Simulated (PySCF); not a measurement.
# Working with the constants of NaAt

RHF-CCSD(T) constants of NaAt, ¹Σ⁺ (singlet), closed shell (PySCF, scalar-relativistic core potentials, basis sets Na aug-cc-pVDZ, At aug-cc-pVDZ-PP with ECP60; masses 22.9898 and 209.9871 u):

* ωe: 220.7 cm⁻¹
* ωexe: 0.556 cm⁻¹
* Be: 0.098728 cm⁻¹
* αe: 0.000455 cm⁻¹
* D (centrifugal): 7.9e-08 cm⁻¹
* De to Na + At: 2.96 eV

(1) Give the band origin of the fundamental and the first lines of its P and R branches.

(2) Near which J would the R branch turn back, without centrifugal distortion?

Correlated steps freeze 5 core orbitals. Correlated levels converge slowly with the basis: in double zeta they bind strong bonds too weakly, by up to about 1 eV, and carry superposition errors of some tenths. These are scalar-relativistic numbers at best; spin–orbit coupling would shift them, the dissociation energy most. Where the molecule has an RHF reference, its open-shell atoms are computed with UHF.

## Answers

(1) ν0 = ωe − 2ωexe = 219.6 cm⁻¹, B0 = 0.098500, B1 = 0.098045 cm⁻¹.

```json
{"J″": "0", "P(J″) − ν0": "", "R(J″) − ν0": "0.196"}
{"J″": "1", "P(J″) − ν0": "-0.197", "R(J″) − ν0": "0.391"}
{"J″": "2", "P(J″) − ν0": "-0.395", "R(J″) − ν0": "0.586"}
{"J″": "3", "P(J″) − ν0": "-0.594", "R(J″) − ν0": "0.779"}
{"J″": "4", "P(J″) − ν0": "-0.793", "R(J″) − ν0": "0.971"}
{"J″": "5", "P(J″) − ν0": "-0.994", "R(J″) − ν0": "1.163"}
{"J″": "6", "P(J″) − ν0": "-1.196", "R(J″) − ν0": "1.353"}
```

(2) At J ≈ (B0 + B1)/(2(B0 − B1)) − 1 ≈ 210.
